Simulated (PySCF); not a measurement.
Ga(F)2(Cl)(NH3) (ClF₂GaH₃N), SMILES N.[F][Ga]([F])[Cl] (of its parts, which are bonded in the computed structure), neutral, multiplicity 1.

Coordinates come from a PBE-D3(BJ)/def2-SVP optimisation. The structure was generated by enumeration; whether it is a known compound was not checked.

Computed with PBE-D3(BJ)/def2-SVP in PySCF.

Frequencies are harmonic and unscaled.

Computed vibrational spectrum:
| mode | ν (cm⁻¹) | IR (km/mol) | moving atoms (share of kinetic energy) |
|---|---|---|---|
| 1 | 100 | 6.0 | N 40 %, H 22 %, Cl 22 %, F 8 %, Ga 8 % |
| 2 | 107 | 4.8 | F 45 %, N 28 %, H 21 % |
| 3 | 138 | 2.4 | H 47 %, F 22 %, Cl 19 %, Ga 12 % |
| 4 | 147 | 2.9 | H 53 %, F 29 %, Cl 10 %, Ga 8 % |
| 5 | 178 | 20.0 | F 77 %, Ga 12 %, Cl 8 % |
| 6 | 192 | 51.6 | F 56 %, Ga 31 % |
| 7 | 391 | 7.2 | N 63 %, Ga 17 %, H 16 % |
| 8 | 399 | 34.2 | Cl 66 %, Ga 26 % |
| 9 | 613 | 11.1 | H 73 %, N 17 %, F 10 % |
| 10 | 616 | 17.6 | H 66 %, F 19 %, N 14 % |
| 11 | 655 | 92.1 | F 66 %, Ga 17 %, H 14 % |
| 12 | 696 | 90.6 | F 64 %, Ga 28 % |
| 13 | 1142 | 178.9 | H 82 %, N 18 % |
| 14 | 1561 | 24.2 | H 95 % |
| 15 | 1565 | 25.5 | H 95 % |
| 16 | 3378 | 20.9 | H 98 % |
| 17 | 3509 | 66.0 | H 92 %, N 8 % |
| 18 | 3513 | 60.5 | H 92 %, N 8 % |
